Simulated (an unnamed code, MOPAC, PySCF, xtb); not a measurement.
Positional isomers: azulene cyano. All species are isolated molecules in the gas phase. Strings in code marks are SMILES.

Quantity: electronic energy of isomers of C11H7N relative to `N#Cc1ccc2cccccc1-2`, in kcal/mol. The restricted reference of `N#Cc1cc2cccccc-2c1`, `N#Cc1ccc2cccc-2cc1`, `N#Cc1ccc2cccccc1-2`, `N#Cc1cccc2cccc-2c1` and `N#Cc1ccccc2cccc1-2` is unstable towards unrestricted orbitals. Semi-empirical values (MOPAC) are differences of heats of formation.

Level 1: frozen-core MP2/cc-pVDZ // B3LYP-D3(BJ)/def2-SVP (unnamed code)
Level 2: PBE/6-31G* // B3LYP-D3(BJ)/def2-SVP (PySCF)
Level 3: GFN2-xTB (xtb)
Level 4: PM3 // B3LYP-D3(BJ)/def2-SVP (MOPAC)

| species | level 1 | level 2 | level 3 | level 4 |
|---|---|---|---|---|
| `N#Cc1cccc2cccc-2c1` | 4.88 | 4.96 | 3.29 | 3.12 |
| `N#Cc1ccc2cccc-2cc1` | 4.67 | 5.98 | 4.19 | 3.95 |
| `N#Cc1ccccc2cccc1-2` | 4.53 | 6.55 | 4.41 | 4.97 |
| `N#Cc1cc2cccccc-2c1` | 2.55 | 2.55 | 2.12 | 0.82 |
